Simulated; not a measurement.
All-electron atom: the tungsten ion W67+ in [He] 2s2 2p2 3p1 (not the ground configuration).

Method: scalar-relativistic Kohn-Sham, RPBE, spin-polarised, spherical densities, finite nucleus; open shells are filled with parallel spins first (spin-orbit coupling, left out, can overturn this in heavy ions); Fermi nuclear charge, rms radius 5.3658 fm; computed with a radial shooting solver on a logarithmic mesh with Libxc functionals.

Energy parts (Ry):
total: -17799.6613
kinetic: 20548.7350
electron-nucleus: -38946.9495
Hartree: 789.3464
exchange-correlation: -190.7931

Orbitals (lengths in bohr, moments of r in powers of bohr):
[
 {"orbital": "1s up", "occ.": "1", "eigenvalue (Ry)": "-5648.711", "<r>": "0.01830"},
 {"orbital": "1s down", "occ.": "1", "eigenvalue (Ry)": "-5645.624", "<r>": "0.01829"},
 {"orbital": "2s up", "occ.": "1", "eigenvalue (Ry)": "-1357.695", "<r>": "0.07502"},
 {"orbital": "2s down", "occ.": "1", "eigenvalue (Ry)": "-1352.123", "<r>": "0.07513"},
 {"orbital": "2p up", "occ.": "2", "eigenvalue (Ry)": "-1257.422", "<r>": "0.06649"},
 {"orbital": "2p down", "occ.": "0", "eigenvalue (Ry)": "-1250.826", "<r>": "0.06663"},
 {"orbital": "3s up", "occ.": "0", "eigenvalue (Ry)": "-573.2488", "<r>": "0.1765"},
 {"orbital": "3s down", "occ.": "0", "eigenvalue (Ry)": "-570.1126", "<r>": "0.1766"},
 {"orbital": "3p up", "occ.": "1", "eigenvalue (Ry)": "-543.3948", "<r>": "0.1715"},
 {"orbital": "3p down", "occ.": "0", "eigenvalue (Ry)": "-540.1440", "<r>": "0.1717"},
 {"orbital": "3d up", "occ.": "0", "eigenvalue (Ry)": "-521.9374", "<r>": "0.1491"},
 {"orbital": "3d down", "occ.": "0", "eigenvalue (Ry)": "-518.7569", "<r>": "0.1493"}
]

The highest occupied level is 3p up at -7393.3 eV. The configuration is held as typed, so some empty levels lie below it. The spin density at the nucleus is -246.4 e/bohr^3 (1s -696.7, 2s 450.3). Spin moment in Bohr magnetons: 3.

Time and hardware: the calculation behind this took 0.12 s of wall time on one thread (processor not recorded).
